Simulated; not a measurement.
Values are calculated unless marked as measured or tabulated.
Q: Pu25+, 69 electrons, occupied as [Xe] 4f14 5d1 (the NIST ground configuration). Code: a radial shooting solver on a logarithmic mesh with Libxc functionals. Model: Dirac Kohn-Sham, PBE, spin-unpolarised, spherical densities, point nucleus; open shells are shared between the two j in proportion to 2j + 1. Some entries of the table are withheld. Estimate them.

| orbital | occ. | eigenvalue (eV) | r(max) (bohr) |
|---|---|---|---|
| 1s1/2 | 2 | -122743.6 | 0.007793 |
| 2s1/2 | 2 | -23627.49 | (1) |
| 2p1/2 | 2 | -22814.13 | 0.03330 |
| 2p3/2 | 4 | -18548.19 | 0.04250 |
| 3s1/2 | 2 | -6469.250 | (2) |
| 3p1/2 | 2 | -6101.689 | 0.1226 |
| 3p3/2 | 4 | -5111.200 | 0.1408 |
| 3d3/2 | 4 | -4538.436 | (3) |
| 3d5/2 | 6 | -4339.826 | (4) |
| 4s1/2 | 2 | -2117.149 | 0.2941 |
| 4p1/2 | 2 | -1950.529 | (5) |
| 4p3/2 | 4 | -1686.476 | (6) |
| 4d3/2 | 4 | -1423.765 | 0.3116 |
| 4d5/2 | 6 | -1375.133 | 0.3214 |
| 4f5/2 | 6 | -1029.893 | 0.2708 |
| 4f7/2 | 8 | -1016.734 | 0.2750 |
| 5s1/2 | 2 | -906.2567 | 0.5942 |
| 5p1/2 | 2 | -836.9152 | 0.6064 |
| 5p3/2 | 4 | -760.7825 | 0.6674 |
| 5d3/2 | 0.4 | (7) | 0.6963 |
| 5d5/2 | 0.6 | (8) | 0.7132 |

A: 
(1) 2s1/2 r(max) (bohr): 0.04692
(2) 3s1/2 r(max) (bohr): 0.1325
(3) 3d3/2 r(max) (bohr): 0.1080
(4) 3d5/2 r(max) (bohr): 0.1128
(5) 4p1/2 r(max) (bohr): 0.2899
(6) 4p3/2 r(max) (bohr): 0.3246
(7) 5d3/2 eigenvalue (eV): -654.0082
(8) 5d5/2 eigenvalue (eV): -640.4422

Timing: the run behind this needed 0.23 s (wall time) on one thread (processor not recorded).
